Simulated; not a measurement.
Reactions of BFH₄OSi, SMILES `FBO[SiH3]`.

Program: an electronic-structure code. Geometries: PBE0-D4/def2-TZVP. ΔE: electronic, gas phase. CCSD(T)/CBS adds triple-zeta CCSD(T) − MP2 to the extrapolated MP2 energy (def2 sets, frozen cores). This one scheme is used for every species. Functionals use def2-TZVPP. B3LYP here is the variant with VWN-RPA as its local correlation; programs differ in this. For Mg outer-core shells are correlated without core-valence functions, which leaves a few kJ/mol of doubt a bond. One conformer a species, not always the lowest.

```json
{"reaction": "`FBO[SiH3]` + `CB(O)SCO` → `OCB(F)O[SiH3]` + `CB(O)S`", "B3LYP-D4 (kcal/mol)": "-10.7", "ωB97M-V (kcal/mol)": "-11.5", "HF/CBS(def2) (kcal/mol)": "-12.5", "MP2/CBS(def2) (kcal/mol)": "-9.5"}
{"reaction": "`FBO[SiH3]` + `FCCl` → `FBC(F)Cl` + `O[SiH3]`", "B3LYP-D4 (kcal/mol)": "37.0", "ωB97M-V (kcal/mol)": "36.5", "HF/CBS(def2) (kcal/mol)": "41.7", "MP2/CBS(def2) (kcal/mol)": "37.2"}
{"reaction": "`FBO[SiH3]` + `CC(C)C=O` → `O=CBO[SiH3]` + `CC(C)F`", "B3LYP-D4 (kcal/mol)": "49.9", "ωB97M-V (kcal/mol)": "50.1", "HF/CBS(def2) (kcal/mol)": "52.9", "MP2/CBS(def2) (kcal/mol)": "53.7"}
{"reaction": "`FBO[SiH3]` + `N=CO` → `O/C=N/BF` + `O[SiH3]`", "B3LYP-D4 (kcal/mol)": "13.2", "ωB97M-V (kcal/mol)": "14.3", "HF/CBS(def2) (kcal/mol)": "17.5", "MP2/CBS(def2) (kcal/mol)": "14.2"}
{"reaction": "`FBO[SiH3]` + `C[O][Mg][OH]` → `OB(F)O[SiH3]` + `C[O][MgH]`", "B3LYP-D4 (kcal/mol)": "-4.2", "ωB97M-V (kcal/mol)": "-5.0", "HF/CBS(def2) (kcal/mol)": "-5.3", "MP2/CBS(def2) (kcal/mol)": "0.7"}
{"reaction": "`FBO[SiH3]` + `SS` → `[SiH3]SS` + `OBF`", "B3LYP-D4 (kcal/mol)": "6.9", "ωB97M-V (kcal/mol)": "6.6", "HF/CBS(def2) (kcal/mol)": "12.6", "MP2/CBS(def2) (kcal/mol)": "5.8"}
{"reaction": "`FBO[SiH3]` + `C=CCOC(F)(F)F` → `FBOC(F)(F)F` + `C=CCO[SiH3]`", "B3LYP-D4 (kcal/mol)": "7.2", "ωB97M-V (kcal/mol)": "7.3", "HF/CBS(def2) (kcal/mol)": "6.4", "MP2/CBS(def2) (kcal/mol)": "7.4"}
{"reaction": "`FBO[SiH3]` + `C[SiH](S)Cl` → `[SiH3]OBS` + `C[SiH](F)Cl`", "B3LYP-D4 (kcal/mol)": "-0.7", "ωB97M-V (kcal/mol)": "0.0", "HF/CBS(def2) (kcal/mol)": "-0.3", "MP2/CBS(def2) (kcal/mol)": "-0.6"}
{"reaction": "`FBO[SiH3]` + `CC(C)=N` → `CC(C)=N[SiH3]` + `OBF`", "B3LYP-D4 (kcal/mol)": "12.9", "ωB97M-V (kcal/mol)": "13.2", "HF/CBS(def2) (kcal/mol)": "17.8", "MP2/CBS(def2) (kcal/mol)": "13.2"}
{"reaction": "`FBO[SiH3]` + `OB(O)[SiH3]` → `OB([SiH3])O[SiH3]` + `OBF`", "B3LYP-D4 (kcal/mol)": "-4.0", "ωB97M-V (kcal/mol)": "-3.8", "HF/CBS(def2) (kcal/mol)": "-2.2", "MP2/CBS(def2) (kcal/mol)": "-3.7"}
```

(1) Give the CCSD(T)/CBS values in the same order. (Best estimate.)

Largest T1 diagnostic: 0.015, for `O=CBO[SiH3]`.

Results:

(1) The calculation gave: -10.5, 36.8, 51.0, 15.0, -1.9, 6.5, 7.3, -0.8, 13.8, -3.7 kcal/mol.

Wall-clock times of runs on species here (4 to 14 atoms): PBE0-D4/def2-TZVPP single point (28 runs), 0.6 to 7 s each on 2 to 4 threads, plus one NVIDIA H100 GPU for 2 of the runs; B3LYP-D4/def2-TZVPP single point (28 runs), 0.8 to 11 s each on 2 to 4 threads, plus one NVIDIA H100 GPU for 2 of the runs; B97M-V/def2-TZVPP single point (23 runs), 2.2 to 19 s each on 2 to 4 threads; PBE0-D4/def2-TZVP relaxation (27 runs), 4.2 s to 3.3 min each on 2 to 4 threads, plus one NVIDIA H100 GPU for 2 of the runs; CCSD(T)/def2-TZVPP single point (28 runs), 2.1 s to 6 min each on 2 to 4 threads, plus one NVIDIA H100 GPU for 4 of the runs; PBE0-D4/def2-TZVP vibrational analysis (23 runs), 9.5 s to 4.8 min each on 2 to 4 threads. They ran on various AMD EPYC, Arm Neoverse and Intel Xeon processors (where recorded). Some hosts and some GPUs were shared, so the times are rough. The program was a development build.
